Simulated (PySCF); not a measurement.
CH₃ISSe, SMILES CS[Se]I.

The structure is a stationary point at PBE0-D3(BJ)/def2-SVP. This is a generated structure with no PubChem entry under its InChIKey; it may be hypothetical. The def2 effective core potentials stand for the cores of I; spin–orbit coupling is left out. Other conformers were not sampled.

Two levels are set side by side: TDDFT-PBE/def2-SVPD (PySCF) and TDDFT-ωB97X/def2-SVPD (PySCF). Vertical, same geometry. The lowest singlet is HOMO→LUMO 100 % with PBE and HOMO→LUMO 98 % with the other functional; states are paired by order. Differences are taken from unrounded values.

```json
[
 {"quantity": "lowest singlet excitation (eV)", "TDDFT-ωB97X": "2.51", "TDDFT-PBE": "2.25", "TDDFT-PBE minus TDDFT-ωB97X": "-0.26"},
 {"quantity": "lowest triplet excitation (TDA) (eV)", "TDDFT-ωB97X": "1.95", "TDDFT-PBE": "1.72", "TDDFT-PBE minus TDDFT-ωB97X": "-0.23"},
 {"quantity": "first bright state (f over 0.05) (eV)", "TDDFT-ωB97X": "4.14", "TDDFT-PBE": "4.75", "TDDFT-PBE minus TDDFT-ωB97X": "0.62"},
 {"quantity": "its oscillator strength", "TDDFT-ωB97X": "0.07", "TDDFT-PBE": "0.05", "TDDFT-PBE minus TDDFT-ωB97X": "-0.02"}
]
```

Functionals without exact exchange tend to place singlet excitations lower, as here. Differences between two approximate levels are no errors against the true value.

Rough cost on one machine, each run with all the roots and properties that it gave: TDDFT-ωB97X against TDDFT-PBE about 9 times.
